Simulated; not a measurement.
The numbers below are computed, except where a source is named.
Question: Lr54+, configuration [Kr] 4d10 4f3. Level of theory: scalar-relativistic Kohn-Sham, BLYP, spin-polarised, spherical densities, finite nucleus; open shells are filled with parallel spins first (spin-orbit coupling, left out, can overturn this in heavy ions); Fermi nuclear charge, rms radius 5.95 fm (estimated from 0.836 A^(1/3) + 0.57 fm) (a radial shooting solver on a logarithmic mesh with Libxc functionals). Some entries of the table are withheld. Estimate them.

| orbital | occ. | eigenvalue (eV) | r(max) (bohr) | <r> (bohr) |
|---|---|---|---|---|
| 1s down | 1 | -156465.3 | 0.006492 | 0.01143 |
| 1s up | 1 | -156465.3 | 0.006492 | 0.01143 |
| 2s up | 1 | -32785.45 | 0.04015 | 0.04790 |
| 2s down | 1 | -32785.23 | 0.04015 | 0.04790 |
| 2p up | 3 | -26531.70 | 0.03566 | 0.04632 |
| 2p down | 3 | -26531.45 | 0.03566 | 0.04632 |
| 3s up | 1 | -10520.24 | 0.1145 | 0.1235 |
| 3s down | 1 | -10514.13 | 0.1145 | 0.1234 |
| 3p up | 3 | -8817.864 | 0.1202 | 0.1301 |
| 3p down | 3 | -8811.035 | 0.1201 | 0.1301 |
| 3d up | 5 | -7610.168 | 0.09879 | 0.1190 |
| 3d down | 5 | -7604.815 | 0.09873 | 0.1189 |
| 4s up | 1 | -4560.345 | 0.2476 | 0.2539 |
| 4s down | 1 | -4551.640 | 0.2477 | 0.2540 |
| 4p up | 3 | -3964.713 | 0.2671 | 0.2733 |
| 4p down | 3 | -3956.945 | 0.2672 | 0.2735 |
| 4d up | 5 | -3490.311 | (1) | 0.2746 |
| 4d down | 5 | -3482.520 | (2) | 0.2749 |
| 4f up | 3 | -3074.504 | 0.2179 | 0.2529 |
| 4f down | 0 | -3064.862 | 0.2181 | 0.2533 |

Answer: 
(1) 4d up r(max) (bohr): 0.2650
(2) 4d down r(max) (bohr): 0.2651

Cost: the run behind this needed 0.28 s (wall time) on one thread (processor not recorded).
